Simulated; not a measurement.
Nd V, configuration [Xe] 4f1.75 6s0.25 (fractional occupations, a model configuration).

Calculated with a radial shooting solver on a logarithmic mesh with Libxc functionals: scalar-relativistic Kohn-Sham, r2SCAN, spin-polarised, spherical densities, finite nucleus; open shells are filled with parallel spins first (spin-orbit coupling, left out, can overturn this in heavy ions); meta-GGA in the generalised Kohn-Sham scheme; Fermi nuclear charge, rms radius 4.9123 fm.

Energy parts (eV):
part                      energy
total                 -261814.61
kinetic                278657.57
electron-nucleus      -632845.74
Hartree                 98380.49
exchange-correlation    -6006.92

Orbitals (lengths in bohr, moments of r in powers of bohr):
[
 {"orbital": "1s up", "occ.": "1", "eigenvalue (eV)": "-43521.20", "<r^2>": "0.0007602", "<r>": "0.02363"},
 {"orbital": "1s down", "occ.": "1", "eigenvalue (eV)": "-43521.20", "<r^2>": "0.0007602", "<r>": "0.02363"},
 {"orbital": "2s up", "occ.": "1", "eigenvalue (eV)": "-7105.890", "<r^2>": "0.01203", "<r>": "0.1010"},
 {"orbital": "2s down", "occ.": "1", "eigenvalue (eV)": "-7105.897", "<r^2>": "0.01203", "<r>": "0.1010"},
 {"orbital": "2p up", "occ.": "3", "eigenvalue (eV)": "-6354.600", "<r^2>": "0.009631", "<r>": "0.08882"},
 {"orbital": "2p down", "occ.": "3", "eigenvalue (eV)": "-6354.601", "<r^2>": "0.009630", "<r>": "0.08882"},
 {"orbital": "3s up", "occ.": "1", "eigenvalue (eV)": "-1594.963", "<r^2>": "0.08081", "<r>": "0.2659"},
 {"orbital": "3s down", "occ.": "1", "eigenvalue (eV)": "-1594.198", "<r^2>": "0.08076", "<r>": "0.2658"},
 {"orbital": "3p up", "occ.": "3", "eigenvalue (eV)": "-1356.740", "<r^2>": "0.08095", "<r>": "0.2643"},
 {"orbital": "3p down", "occ.": "3", "eigenvalue (eV)": "-1355.971", "<r^2>": "0.08088", "<r>": "0.2642"},
 {"orbital": "3d up", "occ.": "5", "eigenvalue (eV)": "-1026.256", "<r^2>": "0.06887", "<r>": "0.2419"},
 {"orbital": "3d down", "occ.": "5", "eigenvalue (eV)": "-1025.648", "<r^2>": "0.06879", "<r>": "0.2417"},
 {"orbital": "4s up", "occ.": "1", "eigenvalue (eV)": "-365.5446", "<r^2>": "0.4120", "<r>": "0.6046"},
 {"orbital": "4s down", "occ.": "1", "eigenvalue (eV)": "-363.4813", "<r^2>": "0.4119", "<r>": "0.6045"},
 {"orbital": "4p up", "occ.": "3", "eigenvalue (eV)": "-286.5917", "<r^2>": "0.4630", "<r>": "0.6386"},
 {"orbital": "4p down", "occ.": "3", "eigenvalue (eV)": "-284.5016", "<r^2>": "0.4630", "<r>": "0.6385"},
 {"orbital": "4d up", "occ.": "5", "eigenvalue (eV)": "-173.8063", "<r^2>": "0.5610", "<r>": "0.6963"},
 {"orbital": "4d down", "occ.": "5", "eigenvalue (eV)": "-171.6838", "<r^2>": "0.5617", "<r>": "0.6966"},
 {"orbital": "4f up", "occ.": "1.75", "eigenvalue (eV)": "-52.9025", "<r^2>": "0.9704", "<r>": "0.8842"},
 {"orbital": "4f down", "occ.": "0", "eigenvalue (eV)": "-50.8905", "<r^2>": "0.9904", "<r>": "0.8920"},
 {"orbital": "5s up", "occ.": "1", "eigenvalue (eV)": "-86.4490", "<r^2>": "2.164", "<r>": "1.392"},
 {"orbital": "5s down", "occ.": "1", "eigenvalue (eV)": "-85.4156", "<r^2>": "2.195", "<r>": "1.401"},
 {"orbital": "5p up", "occ.": "3", "eigenvalue (eV)": "-65.1448", "<r^2>": "2.736", "<r>": "1.562"},
 {"orbital": "5p down", "occ.": "3", "eigenvalue (eV)": "-64.3471", "<r^2>": "2.764", "<r>": "1.570"},
 {"orbital": "5d up", "occ.": "0", "eigenvalue (eV)": "-37.0855", "<r^2>": "4.603", "<r>": "2.013"},
 {"orbital": "5d down", "occ.": "0", "eigenvalue (eV)": "-36.2173", "<r^2>": "4.485", "<r>": "1.989"},
 {"orbital": "5f up", "occ.": "0", "eigenvalue (eV)": "-15.7929", "<r^2>": "12.59", "<r>": "3.347"},
 {"orbital": "6s up", "occ.": "0.25", "eigenvalue (eV)": "-30.3313", "<r^2>": "10.23", "<r>": "3.037"},
 {"orbital": "6p up", "occ.": "0", "eigenvalue (eV)": "-24.4697", "<r^2>": "12.92", "<r>": "3.420"}
]

The highest occupied level is 6s up at -30.331 eV. The configuration is held as typed, so some empty levels lie below it. The electron density at the nucleus is 4.722e+05 e/bohr^3 (large components only). The density falls to 0.001 e/bohr^3 at r = 3.46 bohr.

The calculation behind this took 0.29 s on one thread (processor not recorded).
